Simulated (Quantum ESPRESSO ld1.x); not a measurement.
Values are calculated unless marked as measured or tabulated.
All-electron atom: the fermium ion Fm23+ in [Xe] 4f14 5d9 (the NIST ground configuration).

Code: ld1.x of Quantum ESPRESSO 7.5. Model: Dirac Kohn-Sham, PBEsol, spin-unpolarised, spherical densities, point nucleus; open shells are shared between the two j in proportion to 2j + 1.

Energy parts (hartree):
total: -34730.88
kinetic: 45092.95
electron-nucleus: -90443.03
Hartree: 11149.86
exchange-correlation: -530.65

Orbitals (lengths in bohr, moments of r in powers of bohr; r(90%) holds 90 % of the orbital's charge):
orbital,occ.,eigenvalue (hartree),<r^4>,<1/r>,r(90%),<r^2>
1s1/2,2,-5258.19,1.231e-07,144.9,0.0224,0.0002040
2s1/2,2,-1031.08,0.00001596,37.34,0.0787,0.002965
2p1/2,2,-996.918,8.900e-06,37.15,0.0677,0.002004
2p3/2,4,-781.818,0.00001969,25.11,0.0828,0.003161
3s1/2,2,-282.146,0.0005671,13.41,0.191,0.01928
3p1/2,2,-266.747,0.0004741,13.27,0.184,0.01717
3p3/2,4,-216.065,0.0008423,10.08,0.212,0.02319
3d3/2,4,-192.754,0.0005210,9.979,0.188,0.01721
3d5/2,6,-183.034,0.0006099,9.398,0.196,0.01878
4s1/2,2,-89.8680,0.01095,5.761,0.398,0.08754
4p1/2,2,-82.7915,0.01092,5.638,0.399,0.08640
4p3/2,4,-68.9328,0.01808,4.542,0.452,0.1118
4d3/2,4,-58.0203,0.01792,4.374,0.453,0.1084
4d5/2,6,-55.5544,0.02043,4.169,0.468,0.1160
4f5/2,6,-41.2147,0.01845,3.939,0.458,0.1038
4f7/2,8,-40.5230,0.01961,3.863,0.465,0.1072
5s1/2,2,-35.2853,0.1599,2.683,0.775,0.3413
5p1/2,2,-32.3023,0.1788,2.580,0.799,0.3589
5p3/2,4,-28.3813,0.2766,2.186,0.890,0.4482
5d3/2,3.6,-23.9244,0.3532,2.024,0.949,0.5009
5d5/2,5.4,-23.2725,0.3922,1.954,0.974,0.5286

The highest occupied level is 5d5/2 at -633.28 eV. For comparison, the ionisation energy in NIST's Atomic Spectra Database is 647 eV (theoretical). In exact Kohn-Sham theory the highest level is minus the ionisation energy, but local and semilocal functionals leave it too shallow, through self-interaction and a potential that decays too fast; potentials with the right tail come closer. The density falls to 0.001 e/bohr^3 at r = 1.63 bohr. Summed over all electrons, <r^2> = 11.63 bohr^2, which gives a Langevin (diamagnetic) susceptibility term of -9.21 x 10^-6 cm^3/mol.

Beside tabulated values, note that spin-unpolarised runs miss the spin-polarisation part of the exchange energy of open shells.

Cost: the calculation behind this needed 1.1 s of wall time on one thread (processor not recorded).
